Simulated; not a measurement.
AlH2(NMe2) (C2H8AlN), relaxed as a singlet with RKS PBE0-D4/def2-SVP, starting from the GFN2-xTB geometry. Force threshold 0.02 eV/Å.

Another isomer (singlet) lies 1.54 eV lower at PBE0-D4/def2-TZVP; other spin states weren't run for this one.

Start:

```xyz
12

Al   -1.720    0.531    0.514
C     1.049   -0.123    0.933
C     0.332   -0.303   -1.350
N    -0.073    0.021    0.013
H    -2.161    2.007    0.421
H    -2.739   -0.494    1.057
H     1.434   -1.149    0.932
H     0.711    0.120    1.942
H     1.870    0.550    0.666
H    -0.525   -0.180   -2.014
H     1.137    0.357   -1.692
H     0.686   -1.337   -1.422
```

```
         step  energy (eV)  largest force component (eV/Å)  SCF passes
            1  -10278.7157                           0.904          24
            2  -10278.7995                           0.523          26
            3  -10278.8467                           0.296          27
            4  -10278.9095                           0.398          28
            5  -10278.9929                           0.392          26
            6  -10279.0808                           0.277          26
            7  -10279.1625                           0.321          26
            8  -10279.2343                           0.292          27
            9  -10279.2991                           0.217          25
           10  -10279.3428                           0.100          25
           11  -10279.3596                           0.081          26
12 (rejected)  -10279.3592                           0.130          23
           13  -10279.3600                           0.010          23
           14  -10279.3601                           0.017          22
```

Force components are those of the run's own axes.

End:

```xyz
12

Al   -1.713    0.529    0.508
C     0.951   -0.376    0.957
C     0.373   -0.035   -1.350
N    -0.072    0.021    0.021
H    -2.721    0.940   -0.647
H    -2.040    0.543    2.061
H     1.292   -1.416    0.779
H     0.581   -0.321    1.992
H     1.848    0.271    0.887
H    -0.430    0.271   -2.038
H     1.241    0.630   -1.531
H     0.689   -1.058   -1.639
```

By distances, no bond broke or formed. The bond that changes most is Al1–H6, from 1.54 to 1.59 Å (atoms count from 1).

The force fell under the threshold at step 13, but the optimiser went on. No frequencies were taken in this run, so the end may be a saddle point.

It took 23 s on 2 threads of Intel Xeon 6975P-C on a shared host.
